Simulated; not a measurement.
Results of a calculation; reference values are marked as such.
Excited configurations of the fermium ion Fm98+: one electron is placed in a higher orbital outside 1s1. The ground configuration is [He]. Code: a radial shooting solver on a logarithmic mesh with Libxc functionals. Model: scalar-relativistic Kohn-Sham, PBEsol, spin-polarised, spherical densities, point nucleus; open shells are filled with parallel spins first (spin-orbit coupling, left out, can overturn this in heavy ions). Excitation = E - E(ground); binding = E(ion) - E, where the ion is the core of charge +99; n* = 99/sqrt(2 binding) in atomic units. These energies are relativistic, and a one-electron ion of charge +99 with no core already has n* below n in this formula (scalar-relativistic equation, point nucleus: 2s 1.802, 3s 2.763, 3p 2.890, 4s 3.744, 4p 3.873, 4f 3.974, 5s 4.733, 5p 4.863, 5d 4.934, 6s 5.726, 6f 5.958, 7p 6.851). The quantum defect is therefore taken as that value minus n*, so that it holds no relativistic shift of the bare ion.

| outer orbital | excitation (eV) | binding (eV) | n* | quantum defect | eigenvalue (eV) | <r> (bohr) |
|---|---|---|---|---|---|---|
| 2s | 117885 | 41473 | 1.793 | 0.009 | -41274 | 0.04804 |
| 3s | 141754 | 17603.8 | 2.752 | 0.011 | -17524.1 | 0.1141 |
| 3p | 143349 | 16008.8 | 2.886 | 0.004 | -15929.4 | 0.1155 |
| 4s | 149783 | 9574.3 | 3.732 | 0.012 | -9533.1 | 0.2104 |
| 4p | 150442 | 8915.8 | 3.867 | 0.005 | -8875.5 | 0.2159 |
| 4f | 150916 | 8441.6 | 3.975 | 0.000 | -8392.2 | 0.1780 |
| 5s | 153371 | 5986.6 | 4.720 | 0.013 | -5961.7 | 0.3369 |
| 5p | 153702 | 5655.8 | 4.856 | 0.007 | -5631.6 | 0.3466 |
| 5d | 153871 | 5486.2 | 4.930 | 0.003 | -5460.9 | 0.3374 |
| 6s | 155269 | 4088.6 | 5.711 | 0.015 | -4072.0 | 0.4937 |
| 6f | 155596 | 3761.4 | 5.954 | 0.003 | -3744.1 | 0.4761 |
| 7p | 156508 | 2849.5 | 6.841 | 0.010 | -2838.0 | 0.6987 |

The Delta-SCF ionisation energy is 159358 eV (NIST Atomic Spectra Database: 158171 eV, theoretical). Self-interaction in the functional shifts the binding energies and quantum defects, so they are the method's values and not measured ones. Nuclear size, the Breit interaction and QED, all absent here, shift the 1s and 2s values of heavy ions.

Run times: 14 timed runs behind this needed 0.05 to 0.08 s of wall time each (median 0.07 s), on one thread (processor not recorded).
